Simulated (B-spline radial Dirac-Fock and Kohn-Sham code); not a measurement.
## Satellites and hypersatellites of the K lines of Rf⁵⁹⁺

System: rutherfordium as Rf⁵⁹⁺ in the configuration 1s2 2s2 2p6 3s2 3p6 3d10 4s2 4p6 4d9 (predicted ground configuration).

The computed values come from a radial atomic solver: Dirac-Fock ΔSCF + Breit + QED. Each two-hole energy is an average over J within one jj subconfiguration, not an observable level; in light atoms, where LS coupling holds, the j-resolved values are not observed lines, and for a K spectator the Kα1 hypersatellite is nearly forbidden. Correlation and solid-state effects are left out.

Lines without a spectator: Kα2 (K-L2) 126833.4 eV, Kα1 (K-L3) 133936.6 eV, Kβ3 (K-M2) 149140.5 eV, Kβ1 (K-M3) 150878.2 eV. Shifts in eV with one spectator hole (a dash: not computed, or left out as unreliable):

```tsv
spectator hole	Kα2	Kα1	Kβ3	Kβ1
K (1s)	+1774.8	+2079.5	+2357.6	+2433.7
L2 (2p1/2)	+273.0	+423.2	–	+681.7
L3 (2p3/2)	+118.6	+162.1	+356.5	–
M2 (3p1/2)	–	+78.3	+124.7	+152.0
M3 (3p3/2)	+22.81	–	+76.0	+84.5
M4 (3d3/2)	+5.85	+5.65	–	–
```
